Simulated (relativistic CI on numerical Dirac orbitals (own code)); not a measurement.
## Ac52+: sensitivity of the levels to the model

Base calculation: Dirac-Coulomb-Breit CI, separate exchange-only KLI orbitals for each configuration, QED by a radiative potential, unscaled Slater integrals.

Configuration list (outside the closed core [Ar] 3d10): 4s2.4p6.4d, 4s2.4p6.4f, 4s2.4p5.4d2, 4s2.4p5.4d.4f, 4s.4p6.4d2, 4s.4p6.4d.4f, 4s2.4p6.5s, 4s2.4p6.5p, 4p6.4d3, 4p5.4d4, 4p5.4d3.4f, 4s.4p6.4f2, 4s.4p5.4f3, 4p6.4f3. Double excitations out of closed p, d and f shells are left out; levels of such configurations are missing from the list, as are those of other unlisted configurations, and high levels can miss mixing partners.

Variants: (1) configuration mixing switched off; (2) Breit term removed. Shifts of the energy above 4s2.4p6.4d 2D_3/2, in eV, for the lowest level and the first level of each name with at least 55 % of one term (blank where a level changes its place among those of its configuration and J or its character, or is not in the variant):

```
                Level     Base     Δ(1)    Δ(2)
    4s2.4p6.4d 2D_3/2    0.000    0.000   0.000
    4s2.4p6.4d 2D_5/2   51.173   +0.038  +0.955
  4s2.4p5.4d2 4D°_1/2  210.145   -2.073  +0.818
  4s2.4p5.4d2 4G°_9/2  259.549   -1.623  +1.938
 4s2.4p5.4d2 2H°_11/2  265.508   -1.546  +2.144
  4s2.4p5.4d2 2G°_9/2  276.211   -1.925  +1.959
  4s2.4p5.4d2 2P°_1/2  300.714   -1.910  +1.688
 4s2.4p5.4d2 4G°_11/2  310.509   -1.529  +2.950
   4s2.4p6.4f 2F°_5/2  325.528  -16.221  +1.763
 4s2.4p5.4d.4f 4G_5/2  502.414   -1.958  +2.392
 4s2.4p5.4d.4f 4D_1/2  515.632   -1.660  +2.353
4s2.4p5.4d.4f 4I_13/2  533.830   -1.996  +3.483
```

At this charge energies of transitions that change n are usually good to better than 1 %, and those within a shell (Δn = 0) to a few per cent.

Ionisation energy from the two ground configurations alone: base 2979.56 eV; Breit term removed 2982.05 eV. The NIST ASD value (theoretical) is 2980 eV.

LS names give the leading component of a level, which can be under half, so a name can repeat, a term be missing and a line seem to break the LS rules.

Timing: 3 timed runs behind this took 2.2 to 2.6 s of wall time each, on one thread of Arm Neoverse N1. The hosts were shared with other jobs, which can slow a run.
